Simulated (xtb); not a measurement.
xtb input (GFN2-xTB):

```bash
xtb mol.xyz --gfn 2 --sp --chrg 0 --uhf 1
```
mol.xyz:
```
17

C     -2.69711375    -0.62612017    -0.37258293
C     -1.49180628     0.04625767     0.27804976
C     -0.20455478    -0.15681830    -0.51215750
C      1.04059849     0.43026325     0.17351789
C      2.29424883     0.41122585    -0.70711859
O      1.26304928    -0.09504818     1.41588317
H     -2.54706151    -1.70531446    -0.45393630
H     -3.60584372    -0.46025681     0.20855354
H     -2.87124053    -0.24043700    -1.38021641
H     -1.34903774    -0.34055152     1.28920875
H     -1.68329691     1.11969702     0.38282622
H     -0.29723841     0.29200769    -1.50588836
H     -0.02567887    -1.22578383    -0.66834118
H      0.81297637     1.49348935     0.41594086
H      3.13738382     0.84937537    -0.17419705
H      2.12911395     0.96734942    -1.63115173
H      2.54729416    -0.61803949    -0.96811555
```

Output:

```
-----------------------------------------------------------
     |                   =====================                   |
     |                           x T B                           |
     |                   =====================                   |
     |                         S. Grimme                         |
     |          Mulliken Center for Theoretical Chemistry        |
     |                    University of Bonn                     |
      -----------------------------------------------------------

   xtb is free software: you can redistribute it and/or modify it under
   the terms of the GNU Lesser General Public License as published by
   the Free Software Foundation, either version 3 of the License, or
   (at your option) any later version.

   xtb is distributed in the hope that it will be useful,
   but WITHOUT ANY WARRANTY; without even the implied warranty of
   MERCHANTABILITY or FITNESS FOR A PARTICULAR PURPOSE.  See the
   GNU Lesser General Public License for more details.

   Cite this work as:
   * C. Bannwarth, E. Caldeweyher, S. Ehlert, A. Hansen, P. Pracht,
     J. Seibert, S. Spicher, S. Grimme, WIREs Comput. Mol. Sci., 2020, 11,
     e01493. DOI: 10.1002/wcms.1493

   for GFN2-xTB:
   * C. Bannwarth, S. Ehlert and S. Grimme., J. Chem. Theory Comput., 2019,
     15, 1652-1671. DOI: 10.1021/acs.jctc.8b01176
   for GFN1-xTB:
   * S. Grimme, C. Bannwarth, P. Shushkov, J. Chem. Theory Comput., 2017,
     13, 1989-2009. DOI: 10.1021/acs.jctc.7b00118
   for GFN0-xTB:
   * P. Pracht, E. Caldeweyher, S. Ehlert, S. Grimme, ChemRxiv, 2019, preprint.
     DOI: 10.26434/chemrxiv.8326202.v1
   for GFN-FF:
   * S. Spicher and S. Grimme, Angew. Chem. Int. Ed., 2020, 59, 15665-15673.
     DOI: 10.1002/anie.202004239

   for ALPB and GBSA implicit solvation:
   * S. Ehlert, M. Stahn, S. Spicher, S. Grimme, J. Chem. Theory Comput.,
     2021, 17, 4250-4261. DOI: 10.1021/acs.jctc.1c00471

   for ddCOSMO and CPCM-X implicit solvation:
   * M. Stahn, S. Ehlert, S. Grimme, J. Phys. Chem. A,
     2023, XX, XXXX-XXXX. DOI: 10.1021/acs.jpca.3c04382

   for DFT-D4:
   * E. Caldeweyher, C. Bannwarth and S. Grimme, J. Chem. Phys., 2017,
     147, 034112. DOI: 10.1063/1.4993215
   * E. Caldeweyher, S. Ehlert, A. Hansen, H. Neugebauer, S. Spicher,
     C. Bannwarth and S. Grimme, J. Chem. Phys., 2019, 150, 154122.
     DOI: 10.1063/1.5090222
   * E. Caldeweyher, J.-M. Mewes, S. Ehlert and S. Grimme, Phys. Chem. Chem. Phys.
     2020, 22, 8499-8512. DOI: 10.1039/D0CP00502A

   for sTDA-xTB:
   * S. Grimme and C. Bannwarth, J. Chem. Phys., 2016, 145, 054103.
     DOI: 10.1063/1.4959605

   in the mass-spec context:
   * V. Asgeirsson, C. Bauer and S. Grimme, Chem. Sci., 2017, 8, 4879.
[...]

         #    Occupation            Energy/Eh            Energy/eV
      -------------------------------------------------------------
         1        2.0000           -0.6779175             -18.4471
       ...           ...                  ...                  ...
         7        2.0000           -0.5435481             -14.7907
         8        2.0000           -0.5260756             -14.3152
         9        2.0000           -0.5198412             -14.1456
        10        2.0000           -0.5073530             -13.8058
        11        2.0000           -0.4847119             -13.1897
        12        2.0000           -0.4792385             -13.0407
        13        2.0000           -0.4753358             -12.9345
        14        2.0000           -0.4641042             -12.6289
        15        2.0000           -0.4580178             -12.4633
        16        2.0000           -0.4452795             -12.1167
        17        2.0000           -0.4313137             -11.7366
        18        1.9902           -0.4003244             -10.8934
        19        1.0098           -0.3915566             -10.6548 (HOMO)
        20                          0.0364516               0.9919 (LUMO)
        21                          0.0703351               1.9139
        22                          0.1083954               2.9496
        23                          0.1298857               3.5344
        24                          0.1357559               3.6941
        25                          0.1398020               3.8042
        26                          0.1476763               4.0185
        27                          0.1679632               4.5705
        28                          0.1739893               4.7345
        29                          0.1818580               4.9486
        30                          0.2097932               5.7088
       ...                                ...                  ...
        35                          0.2982909               8.1169
      -------------------------------------------------------------
                  HL-Gap            0.4280081 Eh           11.6467 eV
             Fermi-level           -0.2867465 Eh           -7.8028 eV

     #   Z          covCN         q      C6AA      α(0)
     1   6 C        3.750    -0.103    22.522     6.768
     2   6 C        3.800    -0.052    21.510     6.603
     3   6 C        3.801    -0.063    21.712     6.634
     4   6 C        3.723     0.146    18.324     6.113
     5   6 C        3.749    -0.118    22.831     6.815
     6   8 O        0.854    -0.391    21.509     6.218
     7   1 H        0.924     0.037     2.487     2.466
     8   1 H        0.924     0.039     2.465     2.455
     9   1 H        0.924     0.033     2.539     2.492
    10   1 H        0.924     0.057     2.240     2.341
    11   1 H        0.924     0.029     2.598     2.521
    12   1 H        0.924     0.037     2.489     2.467
    13   1 H        0.924     0.059     2.212     2.326
    14   1 H        0.921     0.125     1.577     1.964
    15   1 H        0.925     0.063     2.165     2.301
    16   1 H        0.924     0.040     2.455     2.450
    17   1 H        0.924     0.063     2.164     2.300

 Mol. C6AA /au·bohr⁶  :       1964.534687
 Mol. C8AA /au·bohr⁸  :      41081.067967
 Mol. α(0) /au        :         65.234887

Wiberg/Mayer (AO) data.
largest (>0.10) Wiberg bond orders for each atom

 ---------------------------------------------------------------------------
     #   Z sym  total        # sym  WBO       # sym  WBO       # sym  WBO
 ---------------------------------------------------------------------------
     1   6 C    3.996 --     2 C    1.017     9 H    0.987     7 H    0.987
                             8 H    0.986
     2   6 C    3.995 --     1 C    1.017     3 C    1.010    11 H    0.978
                            10 H    0.973
     3   6 C    3.987 --     2 C    1.010    12 H    0.974    13 H    0.963
                             4 C    0.931
     4   6 C    3.961 --     6 O    1.232     5 C    0.971     3 C    0.931
                            14 H    0.807
     5   6 C    3.989 --    16 H    0.987    15 H    0.981    17 H    0.972
                             4 C    0.971
     6   8 O    1.537 --     4 C    1.232    14 H    0.122
     7   1 H    0.999 --     1 C    0.987
     8   1 H    0.998 --     1 C    0.986
     9   1 H    0.999 --     1 C    0.987
    10   1 H    0.997 --     2 C    0.973
    11   1 H    0.999 --     2 C    0.978
    12   1 H    0.999 --     3 C    0.974
    13   1 H    0.996 --     3 C    0.963
    14   1 H    0.960 --     4 C    0.807     6 O    0.122
    15   1 H    0.996 --     5 C    0.981
    16   1 H    0.998 --     5 C    0.987
    17   1 H    0.996 --     5 C    0.972
 ---------------------------------------------------------------------------

Topologies differ in total number of bonds
Writing topology from bond orders to xtbtopo.mol

molecular dipole:
                 x           y           z       tot (Debye)
 q only:       -0.323       0.425      -1.019
Note: The following floating-point exceptions are signalling: IEEE_UNDERFLOW_FLAG IEEE_DENORMAL
normal termination of xtb
   full:       -0.329       0.522      -1.185       3.397
molecular quadrupole (traceless):
                xx          xy          yy          xz          yz          zz
 q only:        1.605       1.867       1.886      -4.329       0.898      -3.491
  q+dip:        0.621       1.641       3.756      -4.845       1.207      -4.377
   full:        0.808       1.785       3.564      -4.881       1.386      -4.373

           -------------------------------------------------
          | TOTAL ENERGY              -20.289411428401 Eh   |
          | GRADIENT NORM               0.052956277101 Eh/α |
          | HOMO-LUMO GAP              11.646694107833 eV   |
           -------------------------------------------------

------------------------------------------------------------------------
------------------------------------------------------------------------
 total:
 SCF:
```
